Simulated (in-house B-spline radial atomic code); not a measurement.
The outermost shell (largest non-relativistic mean radius) with and without relativity; Dirac values are averaged over j. Computed with a B-spline radial code for spherical atoms: non-relativistic Hartree-Fock and Dirac-Hartree-Fock, averages of the configuration (point nuclei without relativity, finite nuclei with it).

For ions that NIST doesn't list, the configuration is carried over from the isoelectronic series.

```
 ion      configuration  outermost shell  radius non-relativistic (bohr)  radius Dirac (bohr)  radius change (%)  level non-relativistic (eV)  level Dirac (eV)  spin-orbit splitting (eV)
 F4+       [He] 2s2 2p1               2s                          0.8429              0.84184           -0.12597                     -127.036           -127.19                          -
Fm4+          [Rn] 5f10               6p                          1.6061               1.4947             -6.932                      -69.860           -76.183                     18.363
Lr4+          [Rn] 5f13               6p                          1.5503               1.4292            -7.8132                      -72.339           -80.115                     22.041
Cn4+  [Rn] 5f14 6d6 7s2               7s                          2.5322               2.0629            -18.534                      -42.754           -54.095                          -
```

Time and hardware: 8 timed runs behind this took 0.02 to 2 s of wall time each (median 0.52 s), on one thread (processor not recorded).
